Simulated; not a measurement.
Reactions of CH$_{10}$GeN$_{2}$Si, SMILES `N[SiH2][CH2][GeH2][NH2]`.

Program: an electronic-structure code. Geometries: PBE0-D4/def2-TZVP. ΔE: electronic, gas phase. CCSD(T)/CBS adds triple-zeta CCSD(T) − MP2 to the extrapolated MP2 energy (def2 sets, frozen cores). This one scheme is used for every species. DFT in def2-TZVPP. def2 core potentials past Kr. For Ge, Te outer-core shells are correlated without core-valence functions, which leaves a few kJ/mol of doubt a bond. Scalar relativity is left out up to krypton. One conformer a species, not always the lowest.

```json
{"reaction": "`N[SiH2][CH2][GeH2][NH2]` + `[SiH3]S` → `N[SiH2]CS[SiH3]` + `[NH2][GeH3]`", "r2SCAN-D4 (kJ/mol)": "60"}
{"reaction": "`N[SiH2][CH2][GeH2][NH2]` + `N[SiH](O)F` → `[NH2][GeH2][O][SiH](N)F` + `C[SiH2]N`", "r2SCAN-D4 (kJ/mol)": "-60"}
{"reaction": "`N[SiH2][CH2][GeH2][NH2]` + `N=C([SiH3])Cl` → `N=C([SiH3])[SiH2]N` + `[NH2][GeH2][CH2]Cl`", "r2SCAN-D4 (kJ/mol)": "84"}
{"reaction": "`N[SiH2][CH2][GeH2][NH2]` + H–F → `[NH2][GeH2][CH2]F` + `N[SiH3]`", "r2SCAN-D4 (kJ/mol)": "123"}
{"reaction": "`N[SiH2][CH2][GeH2][NH2]` + `C=N` → `C=[N][GeH2][NH2]` + `C[SiH2]N`", "r2SCAN-D4 (kJ/mol)": "-8"}
{"reaction": "`N[SiH2][CH2][GeH2][NH2]` + `OBF` → `[NH2][GeH2][O]BF` + `C[SiH2]N`", "r2SCAN-D4 (kJ/mol)": "-44"}
{"reaction": "`N[SiH2][CH2][GeH2][NH2]` + `N[SiH](O)Cl` → `[NH2][GeH2][O][SiH](N)Cl` + `C[SiH2]N`", "r2SCAN-D4 (kJ/mol)": "-61"}
{"reaction": "`N[SiH2][CH2][GeH2][NH2]` + `[SiH3][TeH]` → `N[SiH2][TeH]` + `[NH2][GeH2][CH2][SiH3]`", "r2SCAN-D4 (kJ/mol)": "3"}
{"reaction": "`N[SiH2][CH2][GeH2][NH2]` + `N[SiH2]S` → `N[SiH2][S][GeH2][NH2]` + `C[SiH2]N`", "r2SCAN-D4 (kJ/mol)": "-71"}
{"reaction": "`N[SiH2][CH2][GeH2][NH2]` + `[SiH3]SS` → `N[SiH2]SS` + `[NH2][GeH2][CH2][SiH3]`", "r2SCAN-D4 (kJ/mol)": "-5"}
```

Task: Give the CCSD(T)/CBS values in the same order. (Best estimate.)

Result: The calculation gave: 63, -55, 73, 137, -3, -40, -56, 4, -63, -5 kJ/mol.

Largest T1 diagnostic: 0.013, for `N=C([SiH3])Cl`.

Wall-clock times of runs on species here (2 to 15 atoms): PBE0-D4/def2-TZVPP single point (26 runs), 0.15 to 8.6 s each on 2 to 4 threads, plus one NVIDIA H100 GPU for 5 of the runs; PBE0-D4/def2-TZVP vibrational analysis (17 runs), 1.2 s to 4.1 min each on 2 to 4 threads. They ran on various AMD EPYC, Arm Neoverse and Intel Xeon processors (where recorded). Some hosts and some GPUs were shared, so the times are rough. The program was a development build.
